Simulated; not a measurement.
A set of 12 reactions (group exchange), with CCSD(T)/CBS values in kJ/mol:

| reaction | ΔE |
| --- | --- |
| `N=C(F)BS` + `OCC[SiH2]O` → `O[SiH2]CBS` + `N=C(F)CO` | -16.2 |
| `C[SiH2]/C(Cl)=C\F` + `C[SiH2]F` → `C[SiH2][SiH2]F` + `C/C(Cl)=C/F` | 51.2 |
| `C=C=N[SiH2]Cl` + `BC` → `BC[SiH2]N=C=C` + HCl | 83.2 |
| `B[CH2][AlH][OH]` + `FC[SiH2][SiH3]` → `B[SiH2][SiH2]CF` + `[CH3][AlH][OH]` | 43.8 |
| `N=[CH][AlH][F]` + `OCS[SiH3]` → `[F][AlH][S][SiH3]` + `N=CCO` | -177.9 |
| `C[SiH2][SiH](F)F` + `C=C` → `C=C[SiH2][SiH](F)F` + CH₄ | -7.2 |
| `CS[SiH2][SiH2]S` + `C[SeH]` → `S[SiH2]C[SeH]` + `CS[SiH3]` | 7.1 |
| `N[SiH2][S][AlH2]` + `BO[SiH3]` → `[AlH2][BH]O[SiH3]` + `N[SiH2]S` | 174.4 |
| `CC1CO1` + `F/C=C\CF` → `C/C(F)=C/CF` + `C1CO1` | -6.8 |
| `[NH2][AlH2]` + `C[SiH2][TeH]` → `[NH2][AlH][SiH2][TeH]` + CH₄ | -20.8 |
| `C[O][Ge]([F])([F])[SeH]` + `[SiH3][SeH]` → `[SeH][SiH2][SeH]` + `C[O][GeH]([F])[F]` | -12.8 |
| `[MgH][O][SiH3]` + `C/N=C(\C)N` → `[NH2][Mg][O][SiH3]` + `C/C=N/C` | -79.7 |

Program: an electronic-structure code. Geometries: PBE0-D4/def2-TZVP. ΔE: electronic, gas phase. CBS: MP2 limit from def2 TZ/QZ plus the TZ coupled-cluster correction, frozen cores. This one scheme is used for every species. Double bonds are as drawn, so ΔE can hold a change between cis and trans. Functionals use def2-TZVPP. B3LYP here is the variant with VWN-RPA as its local correlation; programs differ in this. Elements past krypton have def2 core potentials. For Ge, Mg, Se, Te outer-core shells are correlated without core-valence functions, which leaves a few kJ/mol of doubt a bond. Scalar relativity is left out up to krypton. Each species was taken in one conformer, which may not be the lowest. Close contacts that the SMILES don't draw, and that count in the energies: F···B 1.84 Å in `B[SiH2][SiH2]CF`.

(1) Give the mean, mean absolute and largest difference (level minus CCSD(T)/CBS, kJ/mol) for: r2SCAN-D4, PBE0-D4, B3LYP-D4, ωB97X-V, ωB97M-V, B2PLYP, PBE, SCS-MP2/def2-TZVPP, CCSD(T)/def2-TZVPP, HF/def2-QZVPP, MP2/def2-QZVPP, SCS-MP2/def2-QZVPP, MP2/CBS(def2), CCSD/CBS(def2). (An estimate is asked.)

The largest T1 diagnostic in the set is 0.016, for `N=C(F)BS` (customary mark 0.02).

CCSD(T)/CBS is a level of theory with its own doubt, and the functionals carry their triple-zeta basis error, so these figures describe this set and don't rank the functionals.

Results:

(1) The calculation gave: 
| level | mean | mean absolute | largest |
| --- | --- | --- | --- |
| r2SCAN-D4 | 0.4 | 4.9 | 15.9 |
| PBE0-D4 | -0.6 | 6.6 | 21.8 |
| B3LYP-D4 | 2.1 | 4.1 | 13.9 |
| ωB97X-V | 1.3 | 3.7 | 17.4 |
| ωB97M-V | 2.3 | 3.6 | 14.8 |
| B2PLYP | 1.4 | 2.5 | 5.3 |
| PBE | -1.1 | 7.5 | 17.8 |
| SCS-MP2/def2-TZVPP | 1.5 | 3.4 | -8.9 |
| CCSD(T)/def2-TZVPP | 0.1 | 1.6 | 4.9 |
| HF/def2-QZVPP | 2.9 | 9.8 | 31.5 |
| MP2/def2-QZVPP | 0.8 | 4.1 | 11.9 |
| SCS-MP2/def2-QZVPP | 1.4 | 3.8 | -8.4 |
| MP2/CBS(def2) | 0.8 | 4.5 | 13.1 |
| CCSD/CBS(def2) | -0.1 | 1.9 | 4.8 |

Wall-clock times of runs on species here (2 to 14 atoms): PBE0-D4/def2-TZVPP single point (47 runs), 0.2 to 10 s each on 2 to 4 threads, plus one NVIDIA H100 GPU for 3 of the runs; r2SCAN-D4/def2-TZVPP single point (47 runs), 0.6 to 12 s each on 2 to 4 threads, plus one NVIDIA H100 GPU for 3 of the runs; wB97X-V/def2-TZVPP single point (47 runs), 0.6 to 21 s each on 2 to 4 threads, plus one NVIDIA H100 GPU for 3 of the runs; wB97M-V/def2-TZVPP single point (47 runs), 0.8 to 33 s each on 2 to 4 threads, plus one NVIDIA H100 GPU for 3 of the runs; PBE0-D4/def2-TZVP relaxation (47 runs), 0.65 s to 3.4 min each on 2 to 4 threads, plus one NVIDIA H100 GPU for 4 of the runs; PBE0-D4/def2-TZVP vibrational analysis (33 runs), 1.5 s to 3.6 min each on 2 to 4 threads. They ran on various AMD EPYC, Arm Neoverse and Intel Xeon processors (where recorded). Some hosts and some GPUs were shared, and the program was a development build.
